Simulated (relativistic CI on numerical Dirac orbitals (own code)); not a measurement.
These numbers are calculated, not measured: Dirac-Coulomb-Breit CI, orbitals from a KLI potential per configuration, model QED (radiative potential, 1s self-energy scaled to tabulated hydrogen-like ionisation energies up to Z = 110 and extrapolated), unscaled Slater integrals (own radial code, finite nucleus).

The strongest absorption lines from the ground level of an ion, among the configurations computed and to levels below about 43600 eV (vacuum wavelength in Å, gf): 0.2892 (0.19), 0.3551 (0.075), 0.3552 (0.079), 0.3579 (0.76), 0.3923 (0.12), 0.3940 (0.37), 1.0353 (0.41), 1.0359 (0.8).

Question: Which ion is it?
A. Cn CX
B. Lr XCIX
C. Cn CVI
D. Cn CVIII

Answer: D. Cn CVIII has 5 electrons and the ground level 2s2 2p 2P°_1/2; the strongest line goes to 2s 2p2 2D_3/2. The pattern of lines fixes the number of electrons, and along that sequence the line energies rise steadily with the charge (about as its square where n changes within one kind of shell, about linearly where n is kept but much faster in heavy ions where fine structure, which grows about as Z⁴, sets the gap, and irregularly where shells cross), which fixes Z. Configurations outside the model, such as inner-shell arrays, can give stronger lines. At this charge energies of transitions that change n are usually good to better than 1 %, and those within a shell (Δn = 0) to a few per cent.

LS names give the leading component of a level, which can be under half, so a name can repeat, a term be missing and a line seem to break the LS rules.

The calculation behind this took 0.75 s (wall time) on one thread (processor not recorded).
